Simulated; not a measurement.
All-electron atom: Pa in [Rn] 5f1.5 6d1 7s2 7p0.5 (fractional occupations, a model configuration). All-electron calculation, Dirac Kohn-Sham, LDA (Slater exchange, Perdew-Wang correlation), spin-unpolarised, spherical densities, point nucleus; open shells fill j = l - 1/2 first. Program: a radial shooting solver on a logarithmic mesh with Libxc functionals.

Radial electron density D(r) = 4 pi r^2 rho(r):

| r (bohr) | D(r) (e/bohr) |
|---|---|
| 0.001246 | 29.08 |
| 0.001473 | 35.84 |
| 0.001729 | 43.44 |
| 0.002045 | 52.69 |
| 0.0024 | 62.71 |
| 0.002839 | 74.38 |
| 0.003332 | 86.34 |
| 0.003941 | 99.33 |
| 0.004625 | 111.5 |
| 0.005471 | 123.0 |
| 0.006421 | 132.0 |
| 0.007595 | 138.2 |
| 0.008913 | 140.4 |
| 0.01054 | 138.6 |
| 0.01237 | 133.8 |
| 0.01464 | 127.6 |
| 0.01718 | 123.5 |
| 0.02032 | 124.3 |
| 0.02384 | 131.9 |
| 0.02821 | 146.4 |
| 0.0331 | 162.2 |
| 0.03916 | 173.9 |
| 0.04595 | 174.5 |
| 0.05436 | 163.5 |
| 0.06379 | 148.9 |
| 0.07546 | 141.5 |
| 0.08855 | 148.5 |
| 0.1047 | 164.1 |
| 0.1229 | 169.6 |
| 0.1454 | 153.2 |
| 0.1706 | 124.5 |
| 0.2019 | 104.8 |
| 0.2369 | 108.1 |
| 0.2802 | 120.3 |
| 0.3288 | 116.8 |
| 0.389 | 91.39 |
| 0.4565 | 62.66 |
| 0.54 | 44.65 |
| 0.6337 | 38.81 |
| 0.7496 | 34.45 |
| 0.8797 | 27.25 |
| 1.041 | 19.06 |
| 1.221 | 13.65 |
| 1.445 | 10.34 |
| 1.695 | 7.903 |
| 2.005 | 5.417 |
| 2.353 | 3.457 |
| 2.784 | 2.151 |
| 3.267 | 1.488 |
| 3.864 | 1.066 |
| 4.535 | 0.7313 |
| 5.364 | 0.4253 |
| 6.295 | 0.2125 |
| 7.447 | 0.08387 |
| 8.739 | 0.02848 |
| 10.34 | 0.007464 |
| 12.13 | 0.001701 |
| 14.35 | 0.0002820 |

D(r) has 4 maxima, at r = 0.00898, 0.0428, 0.119, 0.296 bohr, and minima at 0.0183, 0.0755, 0.212 bohr, inside which lie 2.06, 10.91, 30.10 electrons.

The run behind this took 0.22 s of wall time on one thread (processor not recorded).
